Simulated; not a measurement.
Species: H8N4Si, SMILES `N[Si](N)(N)N` (charge 0, multiplicity 1).

Task: Give a relaxed geometry from CAM-B3LYP-D3(BJ)/def2-TZVP run with an electronic-structure code.

Result: Several could match; the one computed here: the end point of this relaxation (other conformers can exist; outside a Z-matrix the atoms follow the SMILES, hydrogens last).
Z-matrix (Å, degrees):
```
Si
N 1 1.7131
H 2 1.0058 1 121.27
H 2 1.0060 3 112.01 1 -153.64
N 1 1.7131 2 102.66 3 164.50
H 5 1.0058 1 121.27 2 164.50
H 5 1.0060 6 112.01 1 -153.64
N 1 1.7131 2 112.99 3 -73.50
H 8 1.0058 1 121.28 2 -42.52
H 8 1.0060 9 112.01 1 153.63
N 1 1.7131 2 112.98 3 42.50
H 11 1.0058 1 121.27 2 73.48
H 11 1.0060 12 112.01 1 153.63
```
